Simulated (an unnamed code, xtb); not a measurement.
One start, two levels: Al(Me)Cl, ligands placed rigidly round Al1: bent 90.

```xyz
6

Al    -0.3676    -1.5062    -0.3444
C     -0.0010     0.4835    -0.3240
H     -0.1957     0.9286     0.6575
H     -0.6314     1.0159    -1.0424
H      1.0395     0.7010    -0.5790
Cl     0.1564    -1.6229     1.6322
```
Charge 0, spin multiplicity 2.

With GFN2-xTB in xtb 6.7.1 the first stationary point (minimum) lies 10.3 kcal/mol below the start; the intended bonds are there, in a shape that is bent, 125°; point group Cs.

Q: What does B3LYP (VWN5)/def2-TZVP, unrestricted in the unnamed code give from the same start?

A: The same connectivity: the first stationary point (minimum) lies 13.4 kcal/mol below the start; the intended bonds are there, in a shape that is bent, 116°; point group Cs.
Bonds (Å): Al1–C2 1.976, Al1–Cl6 2.137, C2–H3 1.094, C2–H4 1.090, C2–H5 1.094; angles (°): C2–Al1–Cl6 116.4, Al1–C2–H3 109.0, Al1–C2–H4 112.7, Al1–C2–H5 109.0, H3–C2–H4 109.0, H3–C2–H5 108.0, H4–C2–H5 109.0. GFN2-xTB: This xTB method has no spin polarisation; the multiplicity only sets the occupations.
B3LYP (VWN5): <S²> = 0.75. Bonds are judged by distance (1.2 times the sum of covalent radii, 1.32 for bridging hydrogen, 1.5 where pieces are held stiffly; atoms across a flat four-ring of two O, N, S or halogen bridges, and doubly bridged s-block atoms, are not joined).
